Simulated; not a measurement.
Fm II, configuration [Hg] 5f12 6p5.5 7s1 7p0.5 (fractional occupations, a model configuration).

Calculated with a radial shooting solver on a logarithmic mesh with Libxc functionals: scalar-relativistic Kohn-Sham, PBE, spin-polarised, spherical densities, finite nucleus; open shells are filled with parallel spins first (spin-orbit coupling, left out, can overturn this in heavy ions); Fermi nuclear charge, rms radius 5.89 fm (estimated from 0.836 A^(1/3) + 0.57 fm).

Energy parts (eV):
part                       energy
total                  -944018.21
kinetic                1153381.32
electron-nucleus      -2428823.94
Hartree                 346394.57
exchange-correlation    -14970.16

Orbitals (lengths in bohr, moments of r in powers of bohr; <r^-3> diverges for s and p1/2; r(max) is where P^2 peaks):
| orbital | occ. | eigenvalue (eV) | <1/r> | r(max) | <r^-3> |
|---|---|---|---|---|---|
| 1s up | 1 | -142569.2 | 143.7 | 0.006920 | - |
| 1s down | 1 | -142569.2 | 143.7 | 0.006920 | - |
| 2s up | 1 | -27557.78 | 33.95 | 0.04225 | - |
| 2s down | 1 | -27557.75 | 33.95 | 0.04225 | - |
| 2p up | 3 | -22155.79 | 26.91 | 0.03708 | 68330 |
| 2p down | 3 | -22155.75 | 26.91 | 0.03708 | 68330 |
| 3s up | 1 | -7144.974 | 12.40 | 0.1203 | - |
| 3s down | 1 | -7144.678 | 12.40 | 0.1203 | - |
| 3p up | 3 | -5673.414 | 10.45 | 0.1253 | 17130 |
| 3p down | 3 | -5673.098 | 10.45 | 0.1253 | 17130 |
| 3d up | 5 | -4556.341 | 9.593 | 0.1029 | 1750 |
| 3d down | 5 | -4556.087 | 9.593 | 0.1029 | 1750 |
| 4s up | 1 | -1911.399 | 5.436 | 0.2669 | - |
| 4s down | 1 | -1911.193 | 5.435 | 0.2669 | - |
| 4p up | 3 | -1432.326 | 4.666 | 0.2895 | 4707 |
| 4p down | 3 | -1432.150 | 4.666 | 0.2895 | 4707 |
| 4d up | 5 | -1006.714 | 4.208 | 0.2919 | 445.5 |
| 4d down | 5 | -1006.517 | 4.208 | 0.2919 | 445.4 |
| 4f up | 7 | -576.3092 | 3.869 | 0.2496 | 102.8 |
| 4f down | 7 | -576.0127 | 3.869 | 0.2497 | 102.8 |
| 5s up | 1 | -445.9040 | 2.515 | 0.5432 | - |
| 5s down | 1 | -445.0217 | 2.517 | 0.5430 | - |
| 5p up | 3 | -292.4510 | 2.134 | 0.6085 | 1213 |
| 5p down | 3 | -291.3501 | 2.136 | 0.6082 | 1216 |
| 5d up | 5 | -146.9573 | 1.792 | 0.6784 | 96.26 |
| 5d down | 5 | -145.6698 | 1.794 | 0.6778 | 96.55 |
| 6s up | 1 | -70.2997 | 1.063 | 1.140 | - |
| 6s down | 1 | -68.8667 | 1.061 | 1.140 | - |
| 6p up | 3 | -35.0487 | 0.8131 | 1.391 | 180.1 |
| 6p down | 2.5 | -33.7636 | 0.8110 | 1.393 | 178.6 |
| 5f up | 7 | -15.4159 | 1.219 | 0.8252 | 11.45 |
| 5f down | 5 | -13.9978 | 1.218 | 0.8239 | 11.46 |
| 7s up | 1 | -11.2998 | 0.3719 | 2.943 | - |
| 7s down | 0 | -10.0533 | 0.3751 | 2.942 | - |
| 6d up | 0 | -8.3640 | 0.4583 | 2.121 | 5.037 |
| 6d down | 0 | -7.1607 | 0.4614 | 2.116 | 5.088 |
| 7p up | 0.5 | -6.3257 | 0.2677 | 4.032 | 16.84 |

The highest occupied level is 7p up at -6.326 eV. The configuration is held as typed, so some empty levels lie below it. The spin density at the nucleus is 346.2 e/bohr^3 (1s -0.4, 2s -0.5, 3s -9.5, 4s 9.9, 5s -31.4, 6s 12.5, 7s 365.6). The electron density at the nucleus is 1.368e+07 e/bohr^3 (large components only). Summed over all electrons, <r^2> = 75.33 bohr^2, which gives a Langevin (diamagnetic) susceptibility term of -59.7 x 10^-6 cm^3/mol.

Cost: the calculation behind this needed 0.42 s on one thread (processor not recorded).
